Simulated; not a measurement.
Pulling on the Si1–Cl2 bond in SiCl (multiplicity 2 held). Energies count from the point at 2.084 Å.


R- and RO- levels are restricted; in cc, def2 and unpolarised 6-31G sets they are followed outwards from rest. Unrestricted levels (U-) break spin symmetry where that is lower. Active spaces are followed from rest. Levels need not reach the same state.

Correlated levels freeze the cores.

Programs: an electronic-structure code.

```tsv
level	energy at R = 8.335 Å (kJ/mol)
U-HF/cc-pV(D+d)Z	281.6
RO-SCS-MP2/cc-pV(D+d)Z	448.0
U-CCSD/cc-pV(D+d)Z	357.5
RO-CCSD(T)/cc-pV(D+d)Z	332.4
RO-CCSDT(Q)/cc-pV(D+d)Z	334.4
SC-NEVPT2 on CASSCF(11,8)/cc-pV(D+d)Z	(withheld)
FIC-NEVPT4(SD) on CASSCF(11,8)/cc-pV(D+d)Z	369.2
FIC-MRCISD on CASSCF(11,8)/cc-pV(D+d)Z	365.7
FIC-MRCISD+Q on CASSCF(11,8)/cc-pV(D+d)Z	366.7
```

At this distance RO-CCSD(T) and RO-CCSDT(Q) end well below the multireference values and RO-SCS-MP2 far above them: this is a failure of methods built on one restricted determinant once the bond is broken, not the bond's true energy.

Task: Some entries are withheld; supply them.

Result: 
- SC-NEVPT2 on CASSCF(11,8)/cc-pV(D+d)Z, energy at R = 8.335 Å (kJ/mol): 383.6

Doubts at one or more of the structures used: a spin-contaminated determinant (U-HF/cc-pV(D+d)Z, U-CCSD/cc-pV(D+d)Z); a restricted determinant that unrestricted orbitals would lower (RO-SCS-MP2/cc-pV(D+d)Z, RO-CCSD(T)/cc-pV(D+d)Z, RO-CCSDT(Q)/cc-pV(D+d)Z); other coupled-cluster roots lie near (RO-CCSD(T)/cc-pV(D+d)Z, RO-CCSDT(Q)/cc-pV(D+d)Z); T1 above 0.05 (RO-CCSD(T)/cc-pV(D+d)Z, RO-CCSDT(Q)/cc-pV(D+d)Z); the program's own flag: passed over end (SC-NEVPT2 on CASSCF(11,8)/cc-pV(D+d)Z).
